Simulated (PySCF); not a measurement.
This PySCF input asks for the NMR shieldings of SMILES [H][As@OH24+]([H])(C)[Al@H-]([O]C)[C](=C)C, C$_{5}$H$_{14}$AlAsO; the geometry comes from GFN2-xTB.

```python
import basis_set_exchange as bse
import numpy as np
from pyscf import gto, dft
from pyscf.prop import nmr

atoms = """
C    -1.992069   -2.001478   -0.372818
C    -1.969614   -0.778871    0.157768
C    -3.020995   -0.340125    1.138648
Al   -0.432786    0.218201   -0.633809
O     0.098466    1.722437   -0.201408
C     0.507349    3.009244    0.154360
As    1.610735   -1.272159    0.215403
C     3.041941   -0.224564   -0.609358
H    -1.223013   -2.285406   -1.089672
H    -2.741190   -2.753658   -0.157570
H    -3.742187   -1.132700    1.342613
H    -2.551587   -0.039007    2.075177
H    -3.552005    0.528215    0.747805
H     0.034387   -0.238124   -2.049581
H     1.196112    3.406034   -0.596135
H     1.013637    2.989647    1.123569
H    -0.357417    3.674100    0.223279
H     1.673182   -2.409385   -0.747299
H     2.493768   -2.032050    1.180429
H     3.415464    0.509952    0.105136
H     3.871866   -0.843384   -0.949945
H     2.615545    0.312465   -1.458222
"""
names = dict.fromkeys(["C", "Al", "O", "As", "H"], "pcSseg-1")
basis = {el: gto.basis.parse(bse.get_basis(n, elements=[el], fmt="nwchem")) for el, n in names.items()}
mol = gto.M(atom=atoms, basis=basis, charge=0, verbose=0)
mf = dft.RKS(mol, xc="PBE0")
mf.grids.level = 2
mf.grids.alignment = dft.numint.BLKSIZE   # the property module wants whole blocks of grid points
mf.conv_tol = 1e-9
mf.kernel()

calc = nmr.RKS(mf)   # GIAO
C = mf.mo_coeff
Co = C[:, mf.mo_occ > 0]
resp = mf.gen_response(singlet=True, hermi=2)
def vind(x):   # induced exchange potential for any number of trial vectors
    d = np.einsum("pi,xij,qj->xpq", C, 2 * x.reshape(-1, C.shape[1], Co.shape[1]), Co, optimize=True)
    return np.einsum("xpq,pi,qj->xij", resp(d - d.transpose(0, 2, 1)), C, Co, optimize=True).ravel()
mo1, _ = nmr.rhf.solve_mo1(calc, with_cphf=vind)
sigma = calc.kernel(mo1)
for i, s in enumerate(sigma):   # ppm
    w = np.linalg.eigvalsh((s + s.T) / 2)
    print("%2d %-2s iso %8.1f  s11 %8.1f  s22 %8.1f  s33 %8.1f" % (i, mol.atom_pure_symbol(i), w.mean(), *w))
```

Question: What are the results?

Answer: 
```
 0 C  iso     51.1  s11    -73.9  s22     77.5  s33    149.7
 1 C  iso     15.2  s11   -111.9  s22    -21.1  s33    178.6
 2 C  iso    158.3  s11    144.2  s22    146.7  s33    184.1
 3 Al iso    458.3  s11    400.7  s22    472.1  s33    502.0
 4 O  iso    314.6  s11    268.8  s22    316.2  s33    359.0
 5 C  iso    131.0  s11    104.0  s22    105.1  s33    183.9
 6 As iso   1736.0  s11   1574.6  s22   1761.8  s33   1871.5
 7 C  iso    188.3  s11    180.9  s22    190.2  s33    193.9
 8 H  iso     25.9  s11     22.1  s22     25.4  s33     30.3
 9 H  iso     25.4  s11     22.2  s22     25.7  s33     28.5
10 H  iso     29.8  s11     26.5  s22     28.3  s33     34.7
11 H  iso     29.5  s11     25.6  s22     29.0  s33     33.9
12 H  iso     29.5  s11     25.6  s22     28.3  s33     34.7
13 H  iso     27.3  s11     24.3  s22     26.3  s33     31.2
14 H  iso     27.4  s11     23.0  s22     25.2  s33     34.1
15 H  iso     27.6  s11     23.3  s22     25.3  s33     34.1
16 H  iso     27.4  s11     22.6  s22     25.2  s33     34.4
17 H  iso     28.5  s11     22.0  s22     23.2  s33     40.3
18 H  iso     27.7  s11     20.6  s22     22.5  s33     40.1
19 H  iso     30.8  s11     26.0  s22     27.6  s33     38.9
20 H  iso     30.3  s11     23.6  s22     27.4  s33     39.7
21 H  iso     30.1  s11     24.6  s22     28.7  s33     37.1
```

These numbers come from an equivalent density-fitted implementation of the same equations, which agrees with the script to about 0.01 ppm for H and up to a few tenths of a ppm for heavy atoms, so last digits may differ.

Relativistic effects, spin–orbit coupling among them, are left out; they matter for As and for the light atoms bonded to it.

Size and cost of the density-fitted run: 237 basis functions, 2.2 min wall time on 1 thread of an Arm Neoverse N1, shared host; peak memory 1.1 GiB.
